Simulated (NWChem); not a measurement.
# GaH$_{4}$OCl; SMILES of its parts O.[Cl][GaH2]

```xyz
7

Ga     0.5319    -0.5054     0.0051
H      0.8906    -1.0379    -1.4246
H      1.0556    -0.9929     1.3905
Cl    -0.1361     1.6141     0.0014
O     -1.5449    -1.0284     0.0645
H     -1.8930    -0.1188     0.1062
H     -1.8675    -1.3957    -0.7694
```
Atoms are numbered in this order, from 1.

All runs: NWChem. Geometry: optimised at PBE0/def2-SVP.

Problem. Taking PBE/def2-TZVPP as the yardstick, which of these has the fewest basis functions while keeping “dipole (D)” within 0.05 D of it: PBE/aug-pcseg-1; PBE/3-21G; PBE/pcseg-1; PBE/pcseg-2?

Solution. PBE/aug-pcseg-1.
```csv
level,basis functions,dipole (D)
PBE/3-21G,52,4.36
PBE/pcseg-1,79,3.79
PBE/aug-pcseg-1,122,3.53
PBE/pcseg-2,163,3.61
PBE/def2-TZVPP,177,3.57
```

The yardstick is one finite set, not the basis-set limit.
